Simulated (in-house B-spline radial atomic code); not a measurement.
A run on the thulium ion Tm²⁺ (an excited or competing configuration) that did not converge. Method: scalar-relativistic (X2C) wB97X, spin-polarised, spherical fractional occupations, exact exchange averaged over the configuration, Fermi nucleus of rms radius 5.2256 fm; computed with a B-spline radial code for spherical atoms.

Command:
```bash
python run_scf.py task.json out
```
Settings (nuclear radius in fm, mass in u):
```
Z                69
configuration    [Kr] 4d9 4f13 5s2 5p6 6f1
hamiltonian      x2c
method           wb97x
spin_polarised   True
nucleus          fermi
rms_radius       5.2256
atomic_mass      168.93422
speed_of_light   137.035999084
exact_exchange   averaged over the configuration
```

First and last ten iterations of the last attempt (damped for 15 steps, keeping 80 % of the old Fock matrix, then DIIS):
```
 iter        energy (Eh)    residual
    1      -13559.262460    5.07e-01
    2      -13558.684482    2.65e-01
    3      -13559.968421    1.30e-01
    4      -13560.300007    5.94e-02
    5      -13560.372858    2.99e-02
    6      -13560.387836    1.91e-02
    7      -13560.391091    1.30e-02
    8      -13560.391967    9.13e-03
    9      -13560.392295    6.60e-03
   10      -13560.392462    4.85e-03
  111      -13560.392747    8.05e-06
  112      -13560.392747    1.20e-05
  113      -13560.392747    8.40e-06
  114      -13560.392747    7.88e-06
  115      -13560.392747    1.61e-05
  116      -13560.392747    4.39e-06
  117      -13560.392747    3.69e-06
  118      -13560.392747    3.59e-06
  119      -13560.392747    1.55e-05
  120      -13560.392747    1.32e-05
 not converged after 120 iterations
```

The smallest residual met was 3.6e-06; the threshold is about 7e-07. Over the last five steps the energy moves by less than 1e-08 hartree, but the orbitals didn't meet the threshold. Cost of the run: 27 s on 1 thread of Intel(R) Xeon(R) 6975P-C (shared host).
